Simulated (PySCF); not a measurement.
Geometry:
```tsv
atom	x (Å)	y (Å)	z (Å)
C1	-2.379	-1.179	-1.196
C2	-1.960	-0.528	-0.125
P3	-0.256	0.140	-0.018
C4	-0.449	0.358	1.885
C5	0.039	1.933	-0.301
C6	1.199	-1.001	0.145
C7	2.414	-0.419	-0.561
H8	-3.365	-1.607	-1.272
H9	-1.728	-1.301	-2.049
H10	-2.593	-0.406	0.744
H11	-0.140	-0.049	-1.504
H12	-1.243	1.067	2.124
H13	-0.692	-0.593	2.363
H14	0.476	0.730	2.329
H15	-0.887	2.320	-0.730
H16	0.826	2.041	-1.045
H17	0.278	2.485	0.604
H18	1.421	-1.228	1.189
H19	0.886	-1.924	-0.357
H20	2.131	-0.078	-1.557
H21	3.197	-1.168	-0.663
H22	2.815	0.426	-0.005
```

One conformer, averaged over atoms made equivalent by symmetry, fast rotation or ring inversion, no solvent model, no relativistic terms. σ from GIAO-PBE0/pcSseg-1; GFN2-xTB geometry; PySCF 2.14.0 with density-fitted response routines.

Chemical shifts δ = σref − σ; TMS for ¹³C (σ = 186.93 ppm), ¹H (σ = 31.72 ppm); H3PO4 for ³¹P (σ = 318.38 ppm), all at this level.

| atoms | nucleus | count | Hirshfeld charge | δ (ppm) |
| --- | --- | --- | --- | --- |
| H8 | ¹H | 1 | 0.05 | 6.31 |
| C5 | ¹³C | 1 | -0.16 | 24.9 |
| H11 | ¹H | 1 | -0.11 | 5.56 |
| H20/H21/H22 | ¹H | 3 | 0.04 | ? |
| H9 | ¹H | 1 | 0.04 | 7.13 |
| H19 | ¹H | 1 | 0.04 | 1.44 |
| C2 | ¹³C | 1 | -0.10 | 158.6 |
| C4 | ¹³C | 1 | -0.21 | 34.0 |
| C1 | ¹³C | 1 | -0.08 | ? |
| P3 | ³¹P | 1 | 0.34 | ? |
| H15/H16/H17 | ¹H | 3 | 0.05 | ? |
| C6 | ¹³C | 1 | -0.11 | 35.6 |
| H12/H13/H14 | ¹H | 3 | 0.02 | ? |
| H10 | ¹H | 1 | 0.04 | 6.74 |
| C7 | ¹³C | 1 | -0.12 | 8.1 |
| H18 | ¹H | 1 | 0.04 | 1.41 |

Problem. Complete the table.

Solution. 
- C1: 138.8 ppm, carbon bonded to C, 2 H
- H15/H16/H17: 1.40 ppm, hydrogen on a carbon bonded to P
- H20/H21/H22: 1.24 ppm, hydrogen on a carbon bonded to C
- H12/H13/H14: 0.61 ppm, hydrogen on a carbon bonded to P
- P3: -145.4 ppm, phosphorus bonded to 4 C, H

Shifts are as computed. Against solution values, carbons near 30 ppm lie about +3 ppm off and those near 130 ppm about +5 ppm. Of 1211 compounds with measured shifts, 218 miss one by over three times the rms of a fit or turn the order of signals round; such compounds aren't used in these exercises. Experimental scales use liquid or dissolved standards, which lie at an offset from isolated H3PO4.

Cost: the PBE0/pcSseg-1 NMR shielding run behind this (22 atoms in its input) needed 1.8 min of wall time on one thread (processor not recorded).
